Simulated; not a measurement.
Q: These are the eigenvalues of the occupied orbitals of an atom or ion with whole-number occupations (eV). Method: scalar-relativistic Kohn-Sham, PBEsol, spin-polarised, spherical densities, finite nucleus; Fermi nuclear charge, rms radius of each element as measured or else 0.836 A^(1/3) + 0.57 fm; computed with a radial shooting solver on a logarithmic mesh with Libxc functionals.

1s down: -128670.6
1s up: -128670.6
2s up: -24470.93
2s down: -24470.90
2p up: -20031.65
2p down: -20031.62
3s up: -6272.546
3s down: -6271.882
3p up: -5052.227
3p down: -5051.530
3d up: -4058.469
3d down: -4057.917
4s up: -1646.428
4s down: -1645.979
4p up: -1248.260
4p down: -1247.870
4d up: -870.4925
4d down: -870.0613
4f up: -478.8676
4f down: -478.2098
5s up: -382.6940
5s down: -380.5717
5p up: -257.0981
5p down: -254.3651
5d up: -131.1719
5d down: -127.8907
6s up: -67.6661
6s down: -64.4934
6p up: -38.1358
6p down: -35.7766
5f up: -18.0937
5f down: -14.8765

Which element is it, and in what charge state? The configuration may be excited. Open shells, if any, are filled with parallel spins first.

A: Z = 96, curium, charge +2: Cm2+ in [Rn] 5f8. The list shows which subshells hold electrons but not how many an open one holds; the 1s level, -4728.6 hartree, gives Z - s = 97.2 by -(Z - s)^2/2, which with screening and relativity narrows Z to a few neighbours, and the depths of the outer levels then fix element, charge and occupations together.

Time and hardware: the run behind this took 0.5 s (wall time) on one thread (processor not recorded).
